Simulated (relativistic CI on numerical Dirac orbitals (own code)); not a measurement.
## One change at a time: Lr³¹⁺

Base calculation: Dirac-Coulomb-Breit CI, KLI orbitals optimised for each configuration, model QED, unscaled Slater integrals.

CI space (outside the closed core [Kr] 4d10 4f14): 5s²5p⁶5d⁴, 5s²5p⁶5d³5f, 5s²5p⁵5d⁵, 5s²5p⁶5d³6s, 5s²5p⁶5d³5g, 5s²5p⁵5d⁴5f, 5s5p⁶5d⁵, 5s²5p⁶5d³6p, 5s²5p⁶5d²5f6s, 5s²5p⁵5d⁴5g, 5s5p⁶5d⁴5f, 5s²5p⁶5d²6s6p, 5s²5p⁶5d³6d, 5s²5p⁶5d²5f5g, 5s²5p⁶5d³7s, 5s²5p⁶5d²6s², 5s²5p⁶5d5f6s², 5s²5p⁶5d5g6s², 5s²5p⁵5d²5f6s², 5p⁶5d⁶, 5p⁵5d⁷, 5p⁵5d⁶5f. Double excitations out of closed p, d and f shells are left out; levels of such configurations are missing from the list, as are those of other unlisted configurations, and high levels can miss mixing partners. These lack a partner that the ground configuration has and come out too high: 5s²5p⁵5d⁴5g.

Variants: (1) P86 correlation estimate; (2) QED terms removed; (3) Breit term removed. Shifts of the energy above 5s²5p⁶5d⁴ ³P0, in cm⁻¹, for the lowest level and the first level of each name with at least 55 % of one term (blank where a level changes its place among those of its configuration and J or its character, or is not in the variant):

```json
{"Level": "5s²5p⁶5d⁴ ³P0", "Base": "0", "Δ(1)": "0", "Δ(2)": "0", "Δ(3)": "0"}
{"Level": "5s²5p⁶5d⁴ ⁵D1", "Base": "161793", "Δ(1)": "+1", "Δ(2)": "-372", "Δ(3)": "+2970"}
{"Level": "5s²5p⁶5d⁴ ⁵D0", "Base": "346734", "Δ(1)": "0", "Δ(2)": "-737", "Δ(3)": "+5863"}
{"Level": "5s²5p⁶5d⁴ ³H5", "Base": "366608", "Δ(1)": "+9", "Δ(2)": "-738", "Δ(3)": "+6443"}
{"Level": "5s²5p⁶5d⁴ ³G5", "Base": "557574", "Δ(1)": "+9", "Δ(2)": "-1110", "Δ(3)": "+9411"}
{"Level": "5s²5p⁶5d⁴ ¹S0", "Base": "599878", "Δ(1)": "+11", "Δ(2)": "-1083", "Δ(3)": "+8971"}
{"Level": "5s²5p⁶5d⁴ ³P1", "Base": "617213", "Δ(1)": "+11", "Δ(2)": "-1103", "Δ(3)": "+8856"}
{"Level": "5s²5p⁶5d⁴ ¹G4", "Base": "621086", "Δ(1)": "+10", "Δ(2)": "-1104", "Δ(3)": "+9199"}
```

At this charge energies of transitions that change n are usually good to better than 1 %, and those within a shell (Δn = 0) to a few per cent. Terms inside the open d or f shell come out 10 to 20 % too wide with unscaled integrals.

Ionisation energy from the two ground configurations alone: base 984.058 eV; P86 correlation estimate 986.002 eV; Breit term removed 984.894 eV. The NIST ASD value (theoretical) is 985 eV.

LS names give the leading component of a level, which can be under half, so a name can repeat, a term be missing and a line seem to break the LS rules.

Time and hardware: 4 timed runs behind this needed 12 to 15 s of wall time each, on one thread of Arm Neoverse V2. The hosts were shared with other jobs, which can slow a run.
